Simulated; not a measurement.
# Four-centre ligand exchange

Start structure (C2H8AlCl, singlet), relaxed at PBE0-D4/def2-TZVP:

Al1  (-0.860, 0.970, 0.507)
C2  (-0.333, -0.295, -0.902)
C3  (0.279, -1.603, -0.403)
H4  (-1.496, 0.425, 1.862)
H5  (-1.009, 2.528, 0.169)
H6  (1.402, 2.685, 1.168)
Cl7  (1.566, 1.451, 1.488)
H8  (-1.233, -0.512, -1.493)
H9  (0.349, 0.205, -1.600)
H10  (0.510, -2.296, -1.219)
H11  (-0.391, -2.125, 0.286)
H12  (1.216, -1.432, 0.138)
(Å)

The step: C₂H₇Al ([CH3][CH2][AlH2]) + HCl → AlH₂Cl ([AlH2][Cl]) + C₂H₆ (CC); bonds formed: C2–H6; dative contacts that become bonds: Al1–Cl7; bonds broken: Al1–C2, H6–Cl7. Program: an electronic-structure code. Basis: def2-TZVPP and def2-QZVPP. Cores are frozen in the correlated methods. Extrapolation: Hartree–Fock as exp(−7.88 √X), correlation as X^−2.97. Energies below are by CCSD(T) at an estimated basis limit (MP2 extrapolated from triple and quadruple zeta, plus CCSD(T) − MP2 in triple zeta).

(1) What are the electronic barrier and the energy of the step, from the start structure to the end structure? (To be estimated.)

No T1 diagnostic of these runs exceeds 0.010.

Results:

(1) The calculation gives: Barrier 0.283 eV; step energy -1.802 eV (downhill); reverse barrier, their difference, 2.085 eV. Barrier and step energy count from the start structure, the reverse barrier from the end structure.

The saddle point: One imaginary mode of 397i cm⁻¹.
```csv
pair,start (Å),saddle (Å),end (Å)
Al1–Cl7,2.66,2.53,2.11
C2–H6,4.02,1.77,1.10
Al1–C2,1.96,2.03,2.74
H6–Cl7,1.28,1.38,2.79
```

Zero-point energy (harmonic, PBE0-D4): ZPE is 2.347 eV at the start and 2.325 eV at the saddle, so the barrier goes from 0.283 to 0.260 eV.

Hydrogen chloride, the by-product of chloride precursors, can attack films and sites by steps of this kind.

Labels in which every atom is bracketed show which atoms are joined, not bond orders.

For scale, one of the runs: CCSD(T)/def2-TZVPP, 258 basis functions, launched by `dft run in.yaml --threads 4 --pin off --events-out ev --progress --plain --max-ram 9574MiB`. The run took 2.1 min on 4 CPU threads of an Arm Neoverse V1 (shared host), with 5.6 GiB of host memory at its peak.
